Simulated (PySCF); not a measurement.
# Ionisation energy of Rn(2+) by level of theory

Rn(2+) [Xe] 4f14 5d10 6s2 6p4 (3P) → Rn(3+) [Xe] 4f14 5d10 6s2 6p3 (4S), as a difference of total energies. Calculation: PySCF 2.14, in aug-cc-pVDZ-PP with ECP60MDF; a scalar-relativistic core potential. Correlated levels: valence: 5s2 5p6 5d10 frozen. The calculations carry no spin-orbit coupling.

```
           method  ionisation energy (eV)
              UHF                  27.435
              LDA                  28.969
              PBE                  28.602
             PBE0                  28.602
           r2SCAN                  28.519
        CAM-B3LYP                  28.841
          r2SCAN0                  28.560
           revPBE                  28.496
          LC-wPBE                  28.682
             ROHF                  27.410
    MP2 (valence)                  27.786
SCS-MP2 (valence)                  27.794
```

How much does correlation contribute at MP2 (valence)?

27.786 − (27.435) = 0.351 eV, measured against UHF.

Spin-orbit coupling is strong in these open shells (close to jj coupling). The scalar numbers leave it out and a first-order estimate fails, so it can dominate the gap to the real levels.

Errors of the correlated levels include the incompleteness of this basis and the frozen core.

For comparison: 29.4 ± 1 eV (semi-empirical (NIST evaluation); NIST Atomic Spectra Database, ionization energies).
